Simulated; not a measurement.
Total energies of Au(CO)I (AuCIO) from the program at PBE-D4/def2-TZVP, gas phase (1 Eh = 27.2114 eV = 2625.5 kJ/mol). The reference geometry is relaxed at PBE0-D4/def2-SVP.

| state | geometry | energy (Eh) |
| --- | --- | --- |
| charge 0 singlet | reference | -546.81987 |
| charge 1 doublet | reference | -546.48019 |
| charge 1 doublet | relaxed at PBE0-D4/def2-SVP | -546.48008 |
| free Au atom (doublet) | – | -135.74600 |
| free C atom (triplet) | – | -37.79597 |
| free O atom (triplet) | – | -75.00967 |
| free I atom (doublet) | – | -297.66548 |

In the def2 sets Au, I take a core potential; there is no spin–orbit coupling.

Q: Work out the vertical ionisation energy to the doublet.

A: E(charge 1 doublet) − E(charge 0 singlet) = -546.48019 − (-546.81987) = 0.33968 Eh = 9.24 eV. For comparison, −ε of the highest occupied level is 6.24 eV at this level, 3.00 eV less.

Q: How much does the charge 1 doublet relax, and what is the adiabatic ionisation energy?

A: Relaxation: -546.48019 − (-546.48008) = -0.00011 Eh = 0.00 eV. Adiabatic ionisation energy: 0.33979 Eh = 9.25 eV, without zero-point energy. 

Q: What is the binding energy per atom against free atoms?

A: Atoms: 1 × (-135.74600) + 1 × (-37.79597) + 1 × (-75.00967) + 1 × (-297.66548) = -546.21712 Eh. Binding: -546.21712 − (-546.81987) = 0.60275 Eh = 16.40 eV, or 4.10 eV for each of 4 atoms (no zero-point energy, no counterpoise term).

Cost: 3 timed runs behind this (PBE-D4/def2-TZVP single point; inputs of 4 atoms) took 2.4 to 16 s of wall time each, on 2 threads of Intel Xeon Platinum 8375C. Launch command: `dft run in.yaml --threads 2 --pin off --events-out ev --progress --plain --max-ram 4352MiB`. The hosts were shared with other jobs. The program was a development build.
